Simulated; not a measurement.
Results of a calculation; reference values are marked as such.
Species: Pa I. Configuration: [Rn] 5f2 6d1 7s2.

Level of theory: scalar-relativistic Kohn-Sham, LDA (Slater exchange, Perdew-Wang correlation), spin-polarised, spherical densities, finite nucleus; open shells are filled with parallel spins first (spin-orbit coupling, left out, can overturn this in heavy ions); Fermi nuclear charge, rms radius 5.6995 fm (a radial shooting solver on a logarithmic mesh with Libxc functionals).

Energy parts (hartree):
| part | energy |
|---|---|
| total | -27177.0245 |
| kinetic | 31769.4201 |
| electron-nucleus | -68642.5330 |
| Hartree | 10145.1122 |
| exchange-correlation | -449.0239 |

Orbitals (lengths in bohr, moments of r in powers of bohr; r(max) is where P^2 peaks):
orbital  occ.  eigenvalue (hartree)    r(max)
1s up       1             -4145.495  0.008298
1s down     1             -4145.495  0.008298
2s up       1             -772.0055   0.04917
2s down     1             -772.0048   0.04917
2p up       3             -644.4887   0.04185
2p down     3             -644.4882   0.04185
3s up       1             -194.1597    0.1391
3s down     1             -194.1542    0.1391
3p up       3             -158.6413    0.1415
3p down     3             -158.6357    0.1415
3d up       5             -127.1374    0.1155
3d down     5             -127.1327    0.1155
4s up       1             -49.06117    0.3098
4s down     1             -49.05675    0.3098
4p up       3             -37.44371    0.3306
4p down     3             -37.43961    0.3306
4d up       5             -25.53184    0.3338
4d down     5             -25.52737    0.3338
4f up       7             -12.83174    0.2904
4f down     7             -12.82556    0.2904
5s up       1             -10.82048    0.6461
5s down     1             -10.80003    0.6458
5p up       3              -7.24402    0.7178
5p down     3              -7.21763    0.7174
5d up       5              -3.43508    0.8159
5d down     5              -3.40163    0.8150
5f up       2              -0.10725     1.115
5f down     0              -0.06757     1.112
6s up       1              -1.70031     1.381
6s down     1              -1.65771     1.381
6p up       3              -0.84357     1.651
6p down     3              -0.80363     1.652
6d up       1              -0.10246     2.465
6d down     0              -0.07644     2.511
7s up       1              -0.16581     3.497
7s down     1              -0.14745     3.577

The highest occupied level is 6d up at -2.788 eV. Spin moment in Bohr magnetons: 3. The electron density at the nucleus is 6.27e+06 e/bohr^3 (large components only). The spin density at the nucleus is 0.68 e/bohr^3 (1s 0.02, 2s -0.70, 3s -2.58, 4s 2.11, 5s -13.50, 6s 2.37, 7s 12.97).

Timing: the calculation behind this took 0.25 s of wall time on one thread (processor not recorded).
